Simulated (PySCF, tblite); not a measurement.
Isomers of C4H16Si3. Calculated harmonic vibrations of the isolated species, GFN2-xTB (tblite), most abundant isotopes, no scaling. Errors from tens to a few hundred cm⁻¹ against measured bands are possible. Modes of hydrogen on silicon can be 10 to 20 % off. One conformer each.

Electronic energies: PBE0/pcSseg-1 single points on the GFN2-xTB geometries (PySCF, gas phase).

```tsv
SMILES	electronic energy, lowest = 0 (kcal/mol)
C[SiH2]C[C@@H]([SiH3])C[SiH3]	16.4
C[SiH2][C@H](C)[SiH2]C[SiH3]	0.0
CC[Si]([SiH3])([SiH3])CC	7.0
```

Problem. How do GFN2-xTB zero-point energies change the relative energies?

Solution. 
```json
{"SMILES": "C[SiH2][C@H](C)[SiH2]C[SiH3]", "ZPE (kcal/mol)": "109.8", "of it from modes above 1550 cm⁻¹": "60.8", "electronic (kcal/mol)": "0.0", "with ZPE, lowest = 0 (kcal/mol)": "0.0", "lowest mode (cm⁻¹)": "37", "rings": "0"}
{"SMILES": "CC[Si]([SiH3])([SiH3])CC", "ZPE (kcal/mol)": "112.0", "of it from modes above 1550 cm⁻¹": "61.9", "electronic (kcal/mol)": "7.0", "with ZPE, lowest = 0 (kcal/mol)": "9.2", "lowest mode (cm⁻¹)": "43", "rings": "0"}
{"SMILES": "C[SiH2]C[C@@H]([SiH3])C[SiH3]", "ZPE (kcal/mol)": "108.7", "of it from modes above 1550 cm⁻¹": "59.6", "electronic (kcal/mol)": "16.4", "with ZPE, lowest = 0 (kcal/mol)": "15.3", "lowest mode (cm⁻¹)": "31", "rings": "0"}
```

The zero-point energies span 3.3 kcal/mol, from `C[SiH2]C[C@@H]([SiH3])C[SiH3]` to `CC[Si]([SiH3])([SiH3])CC`. The order is unchanged.

Problem. And how do the electronic energies of GFN2-xTB itself compare?

Solution. `C[SiH2][C@H](C)[SiH2]C[SiH3]` 5.0; `CC[Si]([SiH3])([SiH3])CC` 12.2; `C[SiH2]C[C@@H]([SiH3])C[SiH3]` 0.0 kcal/mol, lowest = 0. Against the energies above, taken from the same isomer `C[SiH2][C@H](C)[SiH2]C[SiH3]`, the largest difference is 21.4 kcal/mol.

Problem. What do entropy and thermal enthalpy add at 298.15 K and 1 bar (rigid rotor, harmonic oscillator, one conformer each)?

Solution. 
| SMILES | point group | symmetry number | S (cal/(mol K)) | H − H(0) (kcal/mol) | ZPE + H − H(0) − TS (kcal/mol) |
| --- | --- | --- | --- | --- | --- |
| C[SiH2][C@H](C)[SiH2]C[SiH3] | C1 | 1 | 117.4 | 9.18 | 84.0 |
| CC[Si]([SiH3])([SiH3])CC | C2 | 2 | 119.9 | 9.71 | 85.9 |
| C[SiH2]C[C@@H]([SiH3])C[SiH3] | C1 | 1 | 115.6 | 8.98 | 83.3 |

Wall times with 23 atoms in the input: PBE0/pcSseg-1 NMR shielding in PySCF (3 runs), 56 to 83 s each. They ran on one thread of Arm Neoverse N1 or Arm Neoverse V2. The times give a sense of scale. The hosts were shared, so the times are rough.
